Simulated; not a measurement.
Results of a calculation; reference values are marked as such.
All-electron atom: V2+ in [Ne] 3s2 3p5 3d3 4d1 (not the ground configuration). Code: a radial shooting solver on a logarithmic mesh with Libxc functionals. Model: Dirac Kohn-Sham, PW91, spin-unpolarised, spherical densities, finite nucleus; open shells fill j = l - 1/2 first; Fermi nuclear charge, rms radius 3.6002 fm.

Normalised radial functions P(r) = r R(r) (large component), r in bohr:

```
   r/bohr * 3p3/2 (the largest magnitude, 1.08, reaches the edge; | marks zero)
 0.003316                             *
 0.004387                             *
 0.005805                             *
  0.00762                             *
  0.01008                             *
  0.01334                             |*
  0.01751                             |*
  0.02317                             |*
  0.03065                             | *
  0.04056                             |   *
  0.05324                             |    *
  0.07044                             |       *
   0.0932                             |         *
   0.1233                             |            *
   0.1619                             |             *
   0.2142                             |           *
   0.2834                             |      *
   0.3749                          *  |
   0.4921               *             |
   0.6512     *                       |
   0.8616  *                          |
    1.131      *                      |
    1.496              *              |
     1.98                      *      |
     2.62                           * |
    3.438                             *
    4.549                             *
    6.019                             *
    7.964                             *
    10.45                             *
    13.83                             *
```

3p3/2: eigenvalue -70.939 eV, 1 radial node at r = 0.348 bohr, <r> = 0.994 bohr, 90 % of the charge inside 1.52 bohr.

The calculation behind this took 0.1 s (wall time) on one thread (processor not recorded).
